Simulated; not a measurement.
`C[N]=[Mo]([F])([F])=[N]C`. Charge 0, multiplicity 1. Mo: def2 effective core potential.

Cartesian coordinates in Å:
```
C 1.7069 -0.6932 1.2908
N 1.4188 -0.3806 -0.0629
Mo 0.5035 0.1072 -1.4297
F 1.2445 1.6961 -2.0809
F 0.4056 -1.3448 -2.6043
N -1.0858 0.4515 -0.8826
C -2.1693 0.5948 0.0222
H 0.8298 -0.5607 1.9327
H 2.5090 -0.0472 1.6616
H 2.0424 -1.7320 1.3718
H -2.9958 -0.0574 -0.2773
H -2.5310 1.6279 0.0124
H -1.8785 0.3386 1.0464
```

**Question.** List the harmonic frequencies (cm⁻¹, unscaled) at PBE0-D4/def2-TZVP. (An estimate is asked.)

**Answer.** The calculation gave: 57, 67, 101, 111, 126, 133, 174, 234, 314, 369, 478, 645, 680, 682, 691, 1075, 1094, 1102, 1129, 1333, 1379, 1429, 1436, 1463, 1466, 1466, 1471, 3018, 3023, 3090, 3095, 3096, 3096.

**Question.** Is this a minimum?

**Answer.** Yes, all 33 modes are real.

**Question.** Give the ideal-gas thermochemistry at 298.15 K and 1 bar (rigid rotor, harmonic oscillator; point group C2v, symmetry number 2).

**Answer.** Zero-point energy 234.0 kJ/mol; H(298) − E = 262.8 kJ/mol; entropy 417.3 J/(mol·K), of which translation 174.4, rotation 115.2, vibration 127.7; G(298) − E = 138.3 kJ/mol. Modes under 100 cm⁻¹ are hindered rotations or soft bends, so the harmonic entropy is rough.

Wall times of runs on this molecule (13 atoms): PBE0-D4/def2-TZVP relaxation, 37 s; PBE0-D4/def2-TZVP vibrational analysis, 2.7 min. They ran on one NVIDIA H100 GPU, with 2 threads of AMD EPYC 7R13. The hosts and some GPUs were shared, and the program was a development build.
